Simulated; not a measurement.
Exchange energies: the exact (Fock) value of the Kohn-Sham orbitals and density-functional approximations, as 100 (|E| - |E exact|)/|E exact|, negative where the magnitude is too small. Species: Bk4+ [Rn] 5f7; Gd3+ [Xe] 4f7. Calculated with a radial shooting solver on a logarithmic mesh with Libxc functionals: non-relativistic Kohn-Sham, r2SCAN, spin-polarised, spherical densities, point nucleus; meta-GGA in the generalised Kohn-Sham scheme. Every spin shell is full or empty, so the densities are truly spherical. Functionals are evaluated on that one density, not self-consistently.

| functional | Bk4+ | Gd3+ |
|---|---|---|
| exact (hartree) | -469.316 | -235.840 |
| LDA | -3.52 | -4.23 |
| PBEsol | -1.69 | -1.94 |
| RPBE | -0.25 | -0.14 |
| PW91 | +0.01 | +0.11 |
| WC | -0.60 | -0.65 |
| AM05 | -3.35 | -3.97 |
| B86b | -0.04 | +0.09 |
| r2SCAN | -0.24 | -0.07 |

Time and hardware: of two timed runs behind this, the shorter took 0.36 s of wall time and the longer 0.5 s, on one thread (processor not recorded).
